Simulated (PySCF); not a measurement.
Compound: C6H12O.
Atom-mapped SMILES: `[CH3:1][O:2]/[CH:3]=[CH:4]\[CH:5]([CH3:6])[CH3:7]` (hydrogens: H8, H9, H10 on C1; H11 on C3; H12 on C4; H13 on C5; H14, H15, H16 on C6; H17, H18, H19 on C7)

The same species was optimised twice, with GFN2-xTB and with PBE0-D3(BJ)/def2-SVP (PySCF), and the same property calculations (PySCF, gas phase) were run on both structures.

```
     coordinate  GFN2-xTB  PBE0-D3(BJ)/def2-SVP  change
      O2–C3 (Å)     1.366                 1.352  -0.014
      C3=C4 (Å)     1.326                 1.337  +0.011
      C1–O2 (Å)     1.404                 1.399  -0.005
      C5–C6 (Å)     1.530                 1.529  -0.001
      C4–C5 (Å)     1.500                 1.501  +0.001
      C5–C7 (Å)     1.529                 1.529   0.000
   C4–C5–C6 (°)     109.8                 110.9    +1.1
   C3–C4–C5 (°)     124.5                 125.3    +0.8
   C1–O2–C3 (°)     115.3                 116.1    +0.8
   C6–C5–C7 (°)     110.4                 111.0    +0.6
   C4–C5–C7 (°)     110.2                 110.8    +0.6
   O2–C3–C4 (°)     122.9                 122.9     0.0
C1–O2–C3–C4 (°)      -173                  -171      +2
C3–C4–C5–C6 (°)       115                   119      +4
```

Rotational constants: A = 5488, B = 1239, C = 1183 MHz (GFN2-xTB) against A = 5434, B = 1229, C = 1174 MHz (PBE0-D3(BJ)/def2-SVP). Point groups within 0.08 Å: C1 and C1.

On the GFN2-xTB structure: lowest singlet, TDDFT (eV) 6.36 [wB97X-D/def2-SVPD]; lowest triplet, Tamm–Dancoff (eV) 4.33 [wB97X-D/def2-SVPD]; isotropic polarisability (au) 81.5 [wB97X-D/def2-SVPD]; HOMO (eV) -8.12 [wB97X-D/def2-SVPD]; LUMO (eV) 2.36 [wB97X-D/def2-SVPD]; dipole (D) 1.42 [wB97X-D/def2-SVPD]; HOMO (eV) -6.22 [PBE0/pcSseg-1]; LUMO (eV) 0.97 [PBE0/pcSseg-1]; dipole (D) 1.60 [PBE0/pcSseg-1]; GIAO shielding of C1 (ppm) 126.7 [PBE0/pcSseg-1]; GIAO shielding of O2 (ppm) 248.2 [PBE0/pcSseg-1]; GIAO shielding of C3 (ppm) 35.6 [PBE0/pcSseg-1]; GIAO shielding of C4 (ppm) 64.7 [PBE0/pcSseg-1]; GIAO shielding of C5 (ppm) 159.3 [PBE0/pcSseg-1]; GIAO shielding of C6/C7 (mean) (ppm) 161.1 [PBE0/pcSseg-1].

**Question.** What do these properties become on the PBE0-D3(BJ)/def2-SVP structure?

**Answer.** 
| property | level | on GFN2-xTB | on PBE0-D3(BJ)/def2-SVP | change |
| --- | --- | --- | --- | --- |
| lowest singlet, TDDFT (eV) | wB97X-D/def2-SVPD | 6.36 | 6.31 | -0.05 |
| lowest triplet, Tamm–Dancoff (eV) | wB97X-D/def2-SVPD | 4.33 | 4.23 | -0.10 |
| isotropic polarisability (au) | wB97X-D/def2-SVPD | 81.5 | 82.9 | +1.4 |
| HOMO (eV) | wB97X-D/def2-SVPD | -8.12 | -8.09 | +0.03 |
| LUMO (eV) | wB97X-D/def2-SVPD | 2.36 | 2.34 | -0.02 |
| dipole (D) | wB97X-D/def2-SVPD | 1.42 | 1.47 | +0.05 |
| energy, GFN2-xTB geometry as zero (kcal/mol) | wB97X-D/def2-SVPD | 0.0 | -0.8 | -0.8 |
| HOMO (eV) | PBE0/pcSseg-1 | -6.22 | -6.19 | +0.03 |
| LUMO (eV) | PBE0/pcSseg-1 | 0.97 | 0.92 | -0.05 |
| dipole (D) | PBE0/pcSseg-1 | 1.60 | 1.64 | +0.04 |
| energy, GFN2-xTB geometry as zero (kcal/mol) | PBE0/pcSseg-1 | 0.0 | -0.4 | -0.4 |
| GIAO shielding of C1 (ppm) | PBE0/pcSseg-1 | 126.7 | 126.1 | -0.6 |
| GIAO shielding of O2 (ppm) | PBE0/pcSseg-1 | 248.2 | 247.9 | -0.3 |
| GIAO shielding of C3 (ppm) | PBE0/pcSseg-1 | 35.6 | 34.9 | -0.7 |
| GIAO shielding of C4 (ppm) | PBE0/pcSseg-1 | 64.7 | 64.4 | -0.3 |
| GIAO shielding of C5 (ppm) | PBE0/pcSseg-1 | 159.3 | 158.9 | -0.4 |
| GIAO shielding of C6/C7 (mean) (ppm) | PBE0/pcSseg-1 | 161.1 | 159.1 | -2.0 |

The heavy atoms differ by 0.049 Å rms after alignment. Among bonds between heavy atoms O2–C3 changes most (-0.014 Å). Changes are differences of the printed values. Neither structure is proved a minimum here.

Shape of the structure used: `[CH3:1][O:2]/[CH:3]=[CH:4]\[CH:5]([CH3:6])[CH3:7]`: C1–O2–C3–C4 -171°, C3–C4–C5–C6 119°.

wB97X-D is run here without its empirical dispersion term; that term would change no orbital, density or response property at a fixed geometry.

Wall times with 19 atoms in the input: PBE0/pcSseg-1 NMR shielding (2 runs), 22 to 23 s each; PBE0-D3(BJ)/def2-SVP geometry optimisation, 63 s; TDDFT wB97X-D/def2-SVPD (2 runs), 51 to 90 s each. They ran on one thread (processor not recorded). Each time covers all that its run computed.
